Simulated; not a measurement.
Ga2(mu-OMe)2(Cl)4 (C2H6Cl4Ga2O2), SMILES [O]([Ga]([Cl])[Cl])C.[Cl][Ga]([O]C)[Cl] (of the two monomers; the molecule is their bridged dimer), neutral, multiplicity 1. Atoms are numbered in the order given.

```xyz
16

Ga     1.4486    -0.1564     0.1186
Ga    -1.4503     0.1427     0.2120
O      0.1195     1.2153    -0.0120
C      0.2735     2.5921     0.3562
H      1.2024     2.7143     0.9332
H      0.3109     3.2128    -0.5514
H     -0.5747     2.8988     0.9863
Cl     2.6140     0.1712     1.8851
Cl     2.4087    -0.7025    -1.7161
O     -0.1212    -1.2289     0.3426
C     -0.2749    -2.6058    -0.0254
H     -1.2057    -2.7288    -0.5991
H      0.5714    -2.9113    -0.6587
H     -0.3083    -3.2269     0.8821
Cl    -2.4098     0.6890     2.0469
Cl    -2.6162    -0.1851    -1.5541
```
Charge 0, spin multiplicity 1.

Coordinates come from a r2SCAN-D4/def2-SVP optimisation. The isomer is the one that the SMILES or the coordinates give; other isomers of the formula were not compared. Other conformers were not sampled.

Two levels are set side by side: PBE-D3(BJ)/def2-SVP and r2SCAN-D4/def2-SVP. Each level has its own optimised geometry; the coordinates shown are those of the second. Differences are taken from unrounded values.

```
quantity              r2SCAN-D4  PBE-D3(BJ)  PBE-D3(BJ) minus r2SCAN-D4
--------------------  ---------  ----------  --------------------------
mean bond length (Å)      1.683       1.697                       0.015
bond Ga1–Ga2 (Å)          2.916       2.945                       0.030
bond Ga1–O3 (Å)           1.914       1.939                       0.025
bond Ga1–Cl8 (Å)          2.141       2.157                       0.015
bond Ga1–Cl9 (Å)          2.141       2.157                       0.015
bond Ga1–O10 (Å)          1.914       1.939                       0.025
bond Ga2–O3 (Å)           1.914       1.939                       0.025
bond Ga2–O10 (Å)          1.914       1.939                       0.025
bond Ga2–Cl15 (Å)         2.141       2.157                       0.015
bond Ga2–Cl16 (Å)         2.141       2.157                       0.015
bond O3–C4 (Å)            1.434       1.438                       0.004
bond O10–C11 (Å)          1.433       1.438                       0.004
bond C4–H5 (Å)            1.100       1.108                       0.008
bond C4–H6 (Å)            1.100       1.109                       0.008
bond C4–H7 (Å)            1.100       1.108                       0.008
bond C11–H12 (Å)          1.100       1.108                       0.008
bond C11–H13 (Å)          1.100       1.108                       0.008
```

On these quantities the two levels nearly agree.
